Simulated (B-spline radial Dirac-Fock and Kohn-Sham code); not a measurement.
**Form factor and incoherent scattering function of Mt⁷⁺**

System: the Mt⁷⁺ ion in the configuration [Rn] 5f14 6d2 (predicted ground configuration).

Level of theory: configuration-average Dirac-Fock orbitals; a radial atomic solver. f₀ is the Fourier transform of the spherical electron density, S the Waller-Hartree incoherent function, and s = sin θ/λ. The electron scattering factor follows from the Mott-Bethe formula f_e = 0.023934 Å⁻¹·(Z − f₀)/s².

```tsv
s (Å⁻¹)	f₀	S	f_e (Å)
0	102.000	0.000	–
0.09	99.869	1.998	26.980
0.11	98.863	2.884	20.052
0.13	97.693	3.871	16.013
0.15	96.377	4.931	13.427
0.18	94.174	6.600	10.952
0.22	90.908	8.866	8.947
0.26	87.406	11.087	7.645
0.31	82.901	13.741	6.500
0.37	77.566	16.759	5.495
0.45	70.932	20.574	4.499
0.54	64.369	24.608	3.663
0.64	58.211	28.735	2.968
0.77	51.718	33.609	2.312
0.92	45.834	38.717	1.786
1.1	40.365	44.199	1.358
1.32	35.195	50.096	1.014
1.58	30.296	56.046	0.755
1.9	25.258	61.694	0.555
2.27	20.563	66.534	0.411
2.72	16.594	71.319	0.299
3.25	13.874	76.188	0.216
3.89	11.885	80.985	0.154
```

f₀ starts at the number of electrons, 102, and has fallen to half at s ≈ 0.79 Å⁻¹. The sum of ⟨r²⟩ over the electrons is 36.78 bohr². For an ion f_e diverges as s goes to zero, because of the net charge.

Values without a named source are computed, but for edge energies of neutral atoms, which are taken from tables.
